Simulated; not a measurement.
Reaction (substitution at a C–Si bond): `C[SiH2][AsH2]` + `CCCCN` → `CCCCNC` + `[SiH3][AsH2]`

Calculated with an electronic-structure code (gas phase, PBE0-D4/def2-TZVP geometries, no zero-point term in ΔE). CBS: MP2 limit from def2 TZ/QZ plus the TZ coupled-cluster correction, frozen cores. DFT in def2-TZVPP. B3LYP here is the variant with VWN-RPA as its local correlation; programs differ in this. For As outer-core shells are correlated without core-valence functions, which leaves a few kJ/mol of doubt a bond. Scalar relativity is left out up to krypton. Each species was taken in one conformer, which may not be the lowest.

```
             level  ΔE (kcal/mol)  difference from CCSD(T)/CBS
            PBE-D4           15.8                         -0.7
         r2SCAN-D4           16.4                         -0.1
           PBE0-D4           16.1                         -0.4
          B3LYP-D4           15.5                         -1.0
           ωB97X-V           15.3                         -1.2
           ωB97M-V           16.3                         -0.2
            B2PLYP           15.8                         -0.7
              PBE0           16.0                         -0.5
             B3LYP           15.4                         -1.1
     HF/def2-TZVPP           14.5                         -2.0
    MP2/def2-TZVPP           16.7                          0.2
CCSD(T)/def2-TZVPP           15.7                         -0.8
     HF/def2-QZVPP           14.5                         -2.0
    MP2/def2-QZVPP           17.2                          0.7
SCS-MP2/def2-QZVPP           16.2                         -0.3
     MP2/CBS(def2)           17.6                          1.1
       CCSD(T)/CBS           16.5                            0
```

Largest T1 diagnostic among the species: 0.011.

In def2-TZVPP, CCSD(T) changes the Hartree–Fock value by +1.2 kcal/mol (the triples alone add +0.1 kcal/mol) and MP2 changes it by +2.2 kcal/mol.

CCSD(T)/CBS has its own doubt, a few kJ/mol and more with outer-core shells, so smaller differences from it don't rank the levels.

Wall times of runs on species here (7 to 19 atoms): PBE0-D4/def2-TZVPP single point (4 runs), 1.2 to 3.7 s each on 2 to 4 threads, plus one NVIDIA H100 GPU for one of the runs; B3LYP-D4/def2-TZVPP single point (4 runs), 1.6 to 6 s each on 2 to 4 threads, plus one NVIDIA H100 GPU for one of the runs; PBE0-D4/def2-TZVP relaxation (4 runs), 5.5 to 23 s each on 2 to 4 threads, plus one NVIDIA H100 GPU for one of the runs; PBE0-D4/def2-TZVP vibrational analysis (2 runs), 34 s to 2.7 min each on 2 to 4 threads. They ran on various AMD EPYC, Arm Neoverse and Intel Xeon processors. The hosts and some GPUs were shared with other jobs. The program was a development build.
